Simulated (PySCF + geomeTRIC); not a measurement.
All values below come from PySCF + geomeTRIC with TPSS-D3(BJ)/def2-SVP. fastk is a local helper that only speeds up exchange builds. No frequencies were computed at this level; a stability line speaks of the orbitals, not of the geometry.

```python
import json, numpy as np
from pyscf import gto, dft
from fastk import lowrank_exchange
atoms = """
Cd     0.635497     0.625961     0.512273
O      0.942646     0.562551    -1.393155
H      1.557785     1.210174    -1.747802
O     -0.702835    -0.476794     1.449129
C     -0.644326    -0.867115     2.792566
H      0.258050    -1.452775     3.022461
H     -1.517399    -1.507944     2.964435
H     -0.709076    -0.014114     3.482894
"""
def scf(charge, spin, dm0=None):
    mol = gto.M(atom=atoms, basis='def2-svp', ecp={'Cd': 'def2-svp'}, charge=charge, spin=spin, verbose=3, max_memory=5040)
    mf = dft.KS(mol, xc='tpss').density_fit(auxbasis="def2-universal-jkfit")
    mf.disp = 'd3bj'
    mf.grids.level = 3
    mf.conv_tol = 1e-8
    mf.max_cycle = 120
    mf.level_shift = 0.25
    mf.kernel(dm0)
    if not mf.converged:
        mf = mf.newton().run(mf.mo_coeff, mf.mo_occ).undo_soscf()
    return mf
mf = scf(0, 0)
from pyscf.geomopt.geometric_solver import kernel as optimize
path = []
done, mol = optimize(mf, maxsteps=120, assert_convergence=False, callback=lambda env: path.append((env["energy"], bool(env["g_scanner"].converged))))
res = dict(converged=bool(done and path[-1][1]), energy=path[-1][0], path=[e for e, c in path], xyz=mol.atom_coords(unit="Angstrom").tolist(), nao=mol.nao)
json.dump(res, open("result.json", "w"))
```

Output:

```
converged SCF energy = -358.459671357972
Geometry optimization cycle 1
converged SCF energy = -358.459671364909
cycle 1: E = -358.459671365  dE = -358.46  norm(grad) = 0.0360043
Geometry optimization cycle 2
converged SCF energy = -358.469158536336
cycle 2: E = -358.469158536  dE = -0.00948717  norm(grad) = 0.0234415
Geometry optimization cycle 3
converged SCF energy = -358.477307448997
cycle 3: E = -358.477307449  dE = -0.00814891  norm(grad) = 0.0200574
Geometry optimization cycle 4
converged SCF energy = -358.482458243134
cycle 4: E = -358.482458243  dE = -0.00515079  norm(grad) = 0.0128717
Geometry optimization cycle 5
converged SCF energy = -358.483212423346
cycle 5: E = -358.483212423  dE = -0.00075418  norm(grad) = 0.00753934
Geometry optimization cycle 6
converged SCF energy = -358.483523175335
cycle 6: E = -358.483523175  dE = -0.000310752  norm(grad) = 0.00410578
Geometry optimization cycle 7
converged SCF energy = -358.483586746716
cycle 7: E = -358.483586747  dE = -6.35714e-05  norm(grad) = 0.00240551
Geometry optimization cycle 8
converged SCF energy = -358.483667199106
cycle 8: E = -358.483667199  dE = -8.04524e-05  norm(grad) = 0.00224072
Geometry optimization cycle 9
converged SCF energy = -358.483701767367
cycle 9: E = -358.483701767  dE = -3.45683e-05  norm(grad) = 0.00244102
Geometry optimization cycle 10
converged SCF energy = -358.483768238418
cycle 10: E = -358.483768238  dE = -6.64711e-05  norm(grad) = 0.00176823
Geometry optimization cycle 11
converged SCF energy = -358.483789743756
cycle 11: E = -358.483789744  dE = -2.15053e-05  norm(grad) = 0.00089107
Geometry optimization cycle 12
converged SCF energy = -358.483799788954
cycle 12: E = -358.483799789  dE = -1.00452e-05  norm(grad) = 0.000601
Geometry optimization cycle 13
converged SCF energy = -358.483801194983
cycle 13: E = -358.483801195  dE = -1.40603e-06  norm(grad) = 0.000625889
Geometry optimization cycle 14
converged SCF energy = -358.483801648091
cycle 14: E = -358.483801648  dE = -4.53108e-07  norm(grad) = 0.000819881
Geometry optimization cycle 15
converged SCF energy = -358.483802538536
cycle 15: E = -358.483802539  dE = -8.90445e-07  norm(grad) = 0.000930115
Geometry optimization cycle 16
converged SCF energy = -358.4838039873
cycle 16: E = -358.483803987  dE = -1.44876e-06  norm(grad) = 0.000806645
Geometry optimization cycle 17
converged SCF energy = -358.483805421679
cycle 17: E = -358.483805422  dE = -1.43438e-06  norm(grad) = 0.000639835
Geometry optimization cycle 18
converged SCF energy = -358.483806258257
cycle 18: E = -358.483806258  dE = -8.36577e-07  norm(grad) = 0.000469747
Geometry optimization cycle 19
converged SCF energy = -358.483806631744
cycle 19: E = -358.483806632  dE = -3.73487e-07  norm(grad) = 0.00031556
Geometry optimization cycle 20
converged SCF energy = -358.483806853475
cycle 20: E = -358.483806853  dE = -2.21731e-07  norm(grad) = 0.000309405
Geometry optimization cycle 21
converged SCF energy = -358.483806949007
cycle 21: E = -358.483806949  dE = -9.55325e-08  norm(grad) = 0.000213973
<class 'geometric.internal.Distance'> : 7
<class 'geometric.internal.Angle'> : 9
<class 'geometric.internal.Dihedral'> : 5
<class 'geometric.internal.TranslationX'> : 1
<class 'geometric.internal.TranslationY'> : 1
<class 'geometric.internal.TranslationZ'> : 1
<class 'geometric.internal.RotationA'> : 1
<class 'geometric.internal.RotationB'> : 1
<class 'geometric.internal.RotationC'> : 1
Step    0 : Gradient = 1.273e-02/2.210e-02 (rms/max) Energy = -358.4596713649
Step    1 : Displace = 1.027e-01/1.568e-01 (rms/max) Trust = 1.000e-01 (=) Grad = 8.288e-03/1.785e-02 (rms/max) E (change) = -358.4691585363 (-9.487e-03) Quality = 1.093
Step    2 : Displace = 1.429e-01/2.817e-01 (rms/max) Trust = 1.414e-01 (+) Grad = 7.091e-03/1.374e-02 (rms/max) E (change) = -358.4773074490 (-8.149e-03) Quality = 1.384
Step    3 : Displace = 2.004e-01/3.751e-01 (rms/max) Trust = 2.000e-01 (+) Grad = 4.551e-03/7.033e-03 (rms/max) E (change) = -358.4824582431 (-5.151e-03) Quality = 0.996
Step    4 : Displace = 6.133e-02/1.141e-01 (rms/max) Trust = 2.828e-01 (+) Grad = 2.666e-03/3.787e-03 (rms/max) E (change) = -358.4832124233 (-7.542e-04) Quality = 1.384
Step    5 : Displace = 3.954e-02/6.784e-02 (rms/max) Trust = 3.000e-01 (+) Grad = 1.452e-03/2.971e-03 (rms/max) E (change) = -358.4835231753 (-3.108e-04) Quality = 1.144
Step    6 : Displace = 1.631e-02/2.501e-02 (rms/max) Trust = 3.000e-01 (=) Grad = 8.505e-04/1.669e-03 (rms/max) E (change) = -358.4835867467 (-6.357e-05) Quality = 1.522
Step    7 : Displace = 4.181e-02/7.047e-02 (rms/max) Trust = 3.000e-01 (=) Grad = 7.922e-04/1.353e-03 (rms/max) E (change) = -358.4836671991 (-8.045e-05) Quality = 1.043
Step    8 : Displace = 1.945e-02/3.739e-02 (rms/max) Trust = 3.000e-01 (=) Grad = 8.630e-04/1.681e-03 (rms/max) E (change) = -358.4837017674 (-3.457e-05) Quality = 1.582
Step    9 : Displace = 4.760e-02/9.550e-02 (rms/max) Trust = 3.000e-01 (=) Grad = 6.252e-04/1.322e-03 (rms/max) E (change) = -358.4837682384 (-6.647e-05) Quality = 1.342
Step   10 : Displace = 1.760e-02/3.491e-02 (rms/max) Trust = 3.000e-01 (=) Grad = 3.150e-04/5.681e-04 (rms/max) E (change) = -358.4837897438 (-2.151e-05) Quality = 1.621
Step   11 : Displace = 1.161e-02/2.229e-02 (rms/max) Trust = 3.000e-01 (=) Grad = 2.125e-04/3.495e-04 (rms/max) E (change) = -358.4837997890 (-1.005e-05) Quality = 1.239
Step   12 : Displace = 2.009e-03/2.901e-03 (rms/max) Trust = 3.000e-01 (=) Grad = 2.213e-04/3.970e-04 (rms/max) E (change) = -358.4838011950 (-1.406e-06) Quality = 0.702
Step   13 : Displace = 2.369e-03/3.397e-03 (rms/max) Trust = 3.000e-01 (=) Grad = 2.899e-04/5.237e-04 (rms/max) E (change) = -358.4838016481 (-4.531e-07) Quality = 0.109
Step   14 : Displace = 1.281e-03/2.041e-03 (rms/max) Trust = 1.184e-03 (-) Grad = 3.288e-04/4.991e-04 (rms/max) E (change) = -358.4838025385 (-8.904e-07) Quality = 0.167
Step   15 : Displace = 5.952e-04/9.036e-04 (rms/max) Trust = 5.922e-04 (-) Grad = 2.826e-04/4.559e-04 (rms/max) E (change) = -358.4838039873 (-1.449e-06) Quality = 1.020
Step   16 : Displace = 8.414e-04/1.232e-03 (rms/max) Trust = 8.375e-04 (+) Grad = 2.242e-04/3.956e-04 (rms/max) E (change) = -358.4838054217 (-1.434e-06) Quality = 0.845
Step   17 : Displace = 1.215e-03/1.719e-03 (rms/max) Trust = 1.184e-03 (+) Grad = 1.644e-04/3.189e-04 (rms/max) E (change) = -358.4838062583 (-8.366e-07) Quality = 0.752
Step   18 : Displace = 1.692e-03/2.393e-03 (rms/max) Trust = 1.675e-03 (+) Grad = 1.106e-04/2.208e-04 (rms/max) E (change) = -358.4838066317 (-3.735e-07) Quality = 0.351
Step   19 : Displace = 1.716e-03/2.623e-03 (rms/max) Trust = 1.675e-03 (=) Grad = 1.079e-04/1.983e-04 (rms/max) E (change) = -358.4838068535 (-2.217e-07) Quality = 0.192
Step   20 : Displace = 8.381e-04/1.109e-03 (rms/max) Trust = 8.375e-04 (-) Grad = 7.532e-05/1.298e-04 (rms/max) E (change) = -358.4838069490 (-9.553e-08) Quality = 0.165
Converged! =D
```

Cost: about 5 core-minutes (a rough figure).
